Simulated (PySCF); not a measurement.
HAlFI (SMILES [F][AlH][I]), singlet, at a GFN2-xTB geometry (such geometries of metal compounds can be far from the true shape) (all electrons, no relativity), with bond 3-1 at 1.4 times its length. Base run: CASSCF(4,3)/STO-3G (PySCF).

The PySCF input:
```python
from pyscf import gto, scf, mcscf
import numpy

mol = gto.Mole()
mol.atom = '''
    Al   -0.25409968   -0.95022233   -1.30043277
    F    -1.77802068   -1.42383239   -1.68657793
    H     1.22878501   -1.67802672   -2.61104066
    I     0.34906374    0.50259367    0.64757375
'''
mol.basis = 'sto-3g'
mol.verbose = 4
mol.build()

mf = scf.RHF(mol)
mf.kernel()
mc = mcscf.CASSCF(mf, 3, 4)
mc.fix_spin_(ss=0.0)
mc.kernel()
occ = numpy.linalg.eigvalsh(mc.fcisolver.make_rdm1(mc.ci, mc.ncas, mc.nelecas))[::-1]
ss = mc.fcisolver.spin_square(mc.ci, mc.ncas, mc.nelecas)[0]
print('natural occupations', occ.round(4), ' <S^2>', round(ss, 4))
```

Each row names what was changed in the base input (with any setting that the change needs).

| change | ΔE vs base (mEh) | natural occupations | <S^2> of the state | core-seconds (rough) | outcome |
|---|---|---|---|---|---|
| base | 0.000 | 2.00 1.88 0.12 | 0.00 | 8 | converged |
| active space = 10 electrons, 8 orbitals | - | - | - | - | not converged |
| solver = newton | - | - | - | - | not converged |
| start = MP2 natural orbitals | 0.000 | 2.00 1.88 0.12 | 0.00 | 10 | converged |
| orbitals = fixed (CASCI) | 37.136 | 2.00 1.99 0.01 | 0.00 | 0.5 | converged |
| fix_spin_ = off | 0.000 | 2.00 1.88 0.12 | 0.00 | 8 | converged |
| state_average = 2 states | [?] | - | - | 5 | converged |
| conv_tol = 1e-5 | 0.325 | 2.00 1.88 0.12 | 0.00 | 3 | converged |
| correction = SC-NEVPT2 | -45.935 | 2.00 1.88 0.12 | 0.00 | 7 | converged |
| active space = 2 electrons, 2 orbitals | 0.323 | 1.88 0.12 | 0.00 | 2 | converged |
| orbitals = fixed (CASCI); correction = SC-NEVPT2 | [?] | 2.00 1.99 0.01 | 0.00 | 0.8 | converged |

Task: What belongs in the gaps?

Result: 
- state_average = 2 states, ΔE vs base (mEh): 22.650
- orbitals = fixed (CASCI); correction = SC-NEVPT2, ΔE vs base (mEh): -32.907

Active orbitals are taken around the Fermi level unless the row says otherwise; CASSCF can end in different local minima, and two programs can end on different orbitals. State-averaged rows give the lowest state.
